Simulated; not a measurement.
Spin states of WH4, started square planar. Each multiplicity (1, 3) was relaxed separately, from its own r2SCANh/def2-TZVP with def2 ECPs geometry; that of the singlet:

```xyz
5

W      0.2817     0.0075    -0.3197
H      1.7908     0.0069     0.5010
H     -0.5492     1.4790    -0.4365
H     -0.9987    -0.0201     0.7390
H     -0.5245    -1.4732    -0.4838
```

Charge 0. Energies are electronic, without zero-point terms. Only these multiplicities were tried. The multiplicity alone is fixed; the spatial state is the one that the search reached.

Results with CCSD(T)/def2-TZVP with def2 ECPs (restricted for the singlet, unrestricted otherwise):

```tsv
state	ΔE (kcal/mol)	<S²> of the reference	point group	bonding	Hessian
singlet	33.6	0.00	Cs	same bonds, four-coordinate with largest angles of 119° and 118°	minimum
triplet	0.0	2.05	Td	same bonds, tetrahedral	minimum
```

- singlet: distances W1–H2 1.718 Å, W1–H3 1.699 Å, W1–H4 1.665 Å, W1–H5 1.699 Å; angles at W1 66, 66, 117, 117, 118, 119°.
- triplet: distances W1–H2 1.712 Å, W1–H3 1.712 Å, W1–H4 1.712 Å, W1–H5 1.712 Å; angles at W1 109, 109, 109, 109, 109, 109°.

Frozen orbitals beyond the core potentials: 0. Spin–orbit coupling is left out, which matters for heavy atoms.
singlet: The log notes that the restricted HF determinant, a minimum among restricted ones, is lowered by spin polarisation, as is common in HF with low-lying triplets, stretched bonds or diradicals.
